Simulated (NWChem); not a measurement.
System: BH4OCl; SMILES of its parts ClB.O

```xyz
7

B      0.8406    -0.4118     0.0000
H      1.4242    -0.6213    -1.0391
H      1.4242    -0.6213     1.0391
Cl    -0.1193     1.1624     0.0000
O     -0.3404    -1.5657     0.0000
H     -0.9036    -1.3916    -0.7711
H     -0.9036    -1.3916     0.7711
```
Atoms are numbered in this order, from 1.

Computed with NWChem. Pople sets run with spherical d functions. Structure relaxed at the PBE0/def2-SVP level. Core excitations by TDA in a window of 1s orbitals, non-relativistic and unshifted: absolute energies depend strongly on the exact-exchange share.

Problem. Predict the results for Cl K edge, B3LYP/6-311G**. Quantities: first 1s excitation (eV); dipole oscillator strength of the first.

Solution. 
```yaml
first 1s excitation (eV): 2760.5
dipole_oscillator_strength_of_the_first: 0.0005
```
